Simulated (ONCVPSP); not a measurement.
What one change does to a pseudopotential (uranium (U), ONCV)

uranium (U), optimised norm-conserving Vanderbilt (ONCV), made with ONCVPSP 4.0.1 (revPBE, scalar-relativistic). Core [Xe] 4f14 5d10, reference 5f3 6s2 6p6 6d1 7s2. Waves: 6s+7s: rc 2.85 bohr, ncon 4, nbas 8, qcut 4.9 1/bohr, 2 projectors; 6p: rc 2.55 bohr, ncon 4, nbas 8, qcut 5.5 1/bohr, 2 projectors, debl 3.9 Ha; 6d: rc 4.00 bohr, ncon 4, nbas 8, qcut 3.6 1/bohr, 2 projectors, debl 0.7 Ha; 5f: rc 1.35 bohr, ncon 3, nbas 7, qcut 7.9 1/bohr, 2 projectors, debl 2.4 Ha. Local part: polynomial inside 1.35 bohr (lpopt 3, dvloc0 0 Ha). Core correction: Teter function fitted to the true core (icmod 2), fcfact 0.3.

All-electron outer shells of the reference configuration (revPBE, scalar-relativistic, ld1.x):

```
shell  level (eV)  outermost node (bohr)  outermost maximum (bohr)
   5d      -98.96                   0.43                      0.80
   6s      -47.83                   0.78                      1.35
   6p      -23.22                   0.89                      1.61
   7s       -4.18                   1.75                      3.50
   5f       -3.32                   0.44                      1.05
   6d       -2.28                   1.07                      2.41
```

Change: p: debl 0.5. In the p channel the program set the typed energies aside and used -0.853, 0.250 Ha.

Cutoffs: the cutoffs (Ha) at which the residual kinetic energy of the hardest occupied pseudo-wave falls to 1 and 0.1 mHa per electron; they do not see the model core or the augmentation charge, which bear on the density cutoff. Errors are all-electron minus pseudo energies relative to the spin-unpolarised reference configuration.

Predict the effect on cutoff, ghosts and configuration errors.

The potential gets neither clearly harder nor softer (113 Ha and 198 Ha → 113 Ha and 198 Ha); both files keep a bound ghost (d, s); the errors of the 3 common tests hardly move; the range in which the p phases agree narrows (upper end 4.1 → 2.6).

```csv
quantity,base,changed
"cutoff, loose",113 Ha,113 Ha
"cutoff, tight",198 Ha,198 Ha
bound ghosts,"s, d","s, d"
GHOST(+) flags under 300 eV,p at 112.9 eV,p at 75.8 eV
tests with a reliable result,3 of 4,3 of 4
"error for 5f3 6s2 6p6 6d1 7s1, meV [ΔE 6.63 eV]",-5.0,-5.0
"error for 5f3 6s2 6p6 6d1 7s0, meV [ΔE 18.54 eV]",-17,-17
"error for 5f3 6s2 6p6 6d2 7s1, meV [ΔE 1.96 eV]",-7.4,-7.3
s: phases at 2.89 bohr within 0.05 rad from the reference energy up to (Ha; the scan ends near 5),2.9,2.9
p: phases at 2.58 bohr within 0.05 rad from the reference energy up to (Ha; the scan ends near 5),4.1,2.6
d: phases at 4.07 bohr within 0.05 rad from the reference energy up to (Ha; the scan ends near 5),2.1,2.1
f: phases at 1.37 bohr within 0.05 rad from the reference energy up to (Ha; the scan ends near 5),to the end of the scan,to the end of the scan
"rms error of d²Exc/dni dnj with the model core, mHa",1.52,1.52
```

 A true bound ghost makes a file unfit for plane-wave use even where its test errors are small: the radial tests pick states by their node count and pass the ghost by.

The phases are scanned on a grid, which can step over a narrow ghost, so a range of agreement may be shorter than given.

Run times: of two timed runs behind this, the shorter needed 8.3 s of wall time and the longer 8.4 s, on one thread (processor not recorded).
